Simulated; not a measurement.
Species: Pu II. Configuration: [Hg] 5f6 6p5.75 7s1.25 (fractional occupations, a model configuration).

Method: Dirac Kohn-Sham, LDA (Slater exchange, Perdew-Wang correlation), spin-unpolarised, spherical densities, point nucleus; open shells fill j = l - 1/2 first; computed with a radial shooting solver on a logarithmic mesh with Libxc functionals.

Energy parts (hartree):
| part | energy |
|---|---|
| total | -29676.9741 |
| kinetic | 36868.3576 |
| electron-nucleus | -77082.6800 |
| Hartree | 11020.8002 |
| exchange-correlation | -483.4519 |

Orbitals (lengths in bohr, moments of r in powers of bohr; r(max) is where P^2 peaks):
orbital	occ.	eigenvalue (hartree)	r(max)	small-component weight
1s1/2	2	-4484.143	0.007800	1.34e-01
2s1/2	2	-844.4794	0.04695	3.18e-02
2p1/2	2	-814.8280	0.03331	3.19e-02
2p3/2	4	-658.2510	0.04252	2.67e-02
3s1/2	2	-214.7395	0.1327	1.09e-02
3p1/2	2	-201.2778	0.1227	1.09e-02
3p3/2	4	-164.9969	0.1410	9.35e-03
3d3/2	4	-143.8777	0.1081	9.25e-03
3d5/2	6	-136.6063	0.1129	8.88e-03
4s1/2	2	-55.48692	0.2950	4.00e-03
4p1/2	2	-49.39299	0.2907	3.90e-03
4p3/2	4	-39.82134	0.3260	3.30e-03
4d3/2	4	-30.17756	0.3133	3.10e-03
4d5/2	6	-28.43051	0.3234	2.96e-03
4f5/2	6	-15.72879	0.2732	2.62e-03
4f7/2	8	-15.26495	0.2776	2.56e-03
5s1/2	2	-12.57388	0.6090	1.32e-03
5p1/2	2	-10.16684	0.6252	1.22e-03
5p3/2	4	-7.82898	0.6981	1.01e-03
5d3/2	4	-4.32079	0.7506	8.10e-04
5d5/2	6	-3.97444	0.7744	7.63e-04
6s1/2	2	-2.05080	1.295	3.15e-04
6p1/2	2	-1.35823	1.413	2.49e-04
6p3/2	3.75	-0.99136	1.620	1.84e-04
7s1/2	1.25	-0.34918	3.269	4.49e-05
5f5/2	6	-0.34020	0.9872	3.35e-04
5f7/2	0	-0.30284	1.008	3.16e-04
6d3/2	0	-0.28709	2.289	6.93e-05
6d5/2	0	-0.26621	2.414	6.16e-05
7p1/2	0	-0.22657	3.972	2.96e-05
7p3/2	0	-0.18891	4.557	2.41e-05
6f5/2	0	-0.04062	8.989	4.26e-06
6f7/2	0	-0.04038	9.105	4.49e-06

The highest occupied level is 5f5/2 at -9.257 eV. The density falls to 0.001 e/bohr^3 at r = 4.68 bohr. Summed over all electrons, <r^2> = 75.66 bohr^2, which gives a Langevin (diamagnetic) susceptibility term of -59.9 x 10^-6 cm^3/mol.

The calculation behind this took 0.21 s of wall time on one thread (processor not recorded).
